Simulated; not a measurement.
**Two structures, one formula**

The two ends of one reaction step of CH3BBrF, singlet (PBE0-D4/def2-TZVP).

A:

| atom | x (Å) | y (Å) | z (Å) |
| --- | --- | --- | --- |
| B1 | -0.0546 | 0.8004 | -0.1348 |
| Br2 | 1.3013 | 1.5414 | -1.2873 |
| C3 | -0.0868 | -0.7114 | 0.2126 |
| H4 | 0.8363 | -0.9953 | 0.7272 |
| F5 | -0.9410 | 1.6505 | 0.3388 |
| H6 | -0.1175 | -1.3129 | -0.7000 |
| H7 | -0.9377 | -0.9726 | 0.8435 |

B:

B1  (-1.085, 0.579, 0.298)
Br2  (2.604, 0.621, -0.719)
C3  (-0.510, -0.671, 0.143)
H4  (1.263, 0.153, -0.350)
F5  (-1.555, 1.755, 0.423)
H6  (-0.606, -1.222, -0.786)
H7  (-0.112, -1.215, 0.992)
(Å)

Program: an electronic-structure code. Basis: def2-TZVPP. Cores are frozen in the correlated methods. Filled d shells of the heavier atoms are correlated. The def2 sets are not built for correlating such inner shells, so the correlated values are less sure here. B3LYP uses VWN-RPA correlation.

(1) Which structure is lower at CCSD(T), and by how much? (To be estimated.)

No T1 diagnostic of these runs exceeds 0.011.

Results:

(1) Computed: A, by 73.77 kcal/mol (electronic energy, against the other). By their contacts, A is CH₃BBrF ([CH3][B]([F])[Br]) and B is a complex of CH₂BF ([CH2][B][F]) + HBr.

All methods give the same order:

```
      method  E(B) − E(A) (kcal/mol)
       SPW92                   71.86
      PBE-D4                   69.27
     BLYP-D4                   65.66
   r2SCAN-D4                   72.40
      B97M-V                   71.56
     PBE0-D4                   73.30
    B3LYP-D4                   69.50
  r2SCAN0-D4                   74.97
    BHLYP-D4                   74.14
CAM-B3LYP-D4                   72.02
     wB97X-V                   75.01
     wB97M-V                   72.72
      B2PLYP                   71.60
    PBE-QIDH                   76.46
  RPA on PBE                   73.11
          HF                   75.88
         MP2                   74.80
        CCSD                   74.42
     CCSD(T)                   73.77
```

Labels in which every atom is bracketed show which atoms are joined, not bond orders.

For scale, one of the runs: CCSD(T)/def2-TZVPP, 183 basis functions, launched by `dft run in.yaml --threads 4 --pin off --events-out ev --progress --plain --max-ram 9574MiB`. Time: 63 s of wall clock on 4 CPU threads of an Intel Xeon; the host was shared. Peak host memory: 2 GiB.
